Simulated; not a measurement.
Stepwise reaction of `[SeH][SiH2][SeH]` with methanol, as a gas-phase model of exchange steps in deposition or etching. ΔE in kJ/mol; ΔG adds harmonic PBE0-D4 terms to CCSD(T)/CBS, at 1 bar.

Gas-phase electronic energies from the program, PBE0-D4/def2-TZVP geometries. CBS: MP2 limit from def2 TZ/QZ plus the TZ coupled-cluster correction, frozen cores. This one scheme is used for every species. DFT in def2-TZVPP. B3LYP here is the variant with VWN-RPA as its local correlation; programs differ in this. For Se outer-core shells are correlated without core-valence functions, which leaves a few kJ/mol of doubt a bond. Scalar relativity is left out up to krypton. One conformer a species, not always the lowest.

```csv
step,reaction,PBE-D4,B3LYP-D4,ωB97M-V,CCSD(T)/CBS,ΔG(400 K)
2,`CO[SiH2][SeH]` + CH₃OH → `CO[SiH2]OC` + H₂Se,-37.5,-52.5,-51.1,-47.2,-48.5
```

Q: Give the row of step 1, `[SeH][SiH2][SeH]` + CH₃OH → `CO[SiH2][SeH]` + H₂Se. (An estimate is asked.)

A: The calculation gave: 
```
step                                             reaction  PBE-D4  B3LYP-D4  ωB97M-V  CCSD(T)/CBS  ΔG(400 K)
   1  `[SeH][SiH2][SeH]` + CH₃OH → `CO[SiH2][SeH]` + H₂Se   -15.3     -30.0    -30.0        -25.7      -36.0
```

Q: By hand: ΔE of the 2 steps together at CCSD(T)/CBS.

A: (-25.7) + (-47.2) = -72.9 kJ/mol, or -36.5 kJ/mol a step.

In ΔE each step is lower than the one before. All are downhill at CCSD(T)/CBS. ΔG lies between -48.5 and -36.0 kJ/mol a step. PBE-D4 differs from CCSD(T)/CBS by 9.7 to 10.4 kJ/mol a step. Isolated molecules leave out the surface, adducts and barriers. Largest T1 diagnostic: 0.011.

Wall-clock times of runs on species here (3 to 13 atoms): PBE-D4/def2-TZVPP single point (5 runs), 0.8 to 2.9 s each; B3LYP-D4/def2-TZVPP single point (5 runs), 0.81 to 5.5 s each; PBE0-D4/def2-TZVP relaxation (5 runs), 3.7 to 53 s each; PBE0-D4/def2-TZVP vibrational analysis (5 runs), 4.5 s to 3.4 min each. They ran on 2 to 4 threads of various AMD EPYC, Arm Neoverse and Intel Xeon processors (where recorded). Some hosts were shared, so the times are rough. The program was a development build.
